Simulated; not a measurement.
All-electron atom: neutral strontium in [Kr] 5s1 4f1 (not the ground configuration). Calculated with a radial shooting solver on a logarithmic mesh with Libxc functionals: Dirac Kohn-Sham, exchange-only LDA, spin-unpolarised, spherical densities, finite nucleus; open shells fill j = l - 1/2 first; Fermi nuclear charge, rms radius 4.224 fm.

X-ray form factor f0, the Fourier transform of the density (f0(0) = 38):

sin(theta)/lambda (1/angstrom)  f0 (electrons)
0.05                                    36.209
0.1                                     34.409
0.15                                    32.229
0.2                                     30.004
0.25                                    27.850
0.3                                     25.855
0.4                                     22.501
0.5                                     19.871
0.6                                     17.655
0.8                                     13.843
1                                       10.805
1.25                                     8.247
1.5                                      6.781
2                                        5.321

The run behind this needed 0.15 s (wall time) on one thread (processor not recorded).
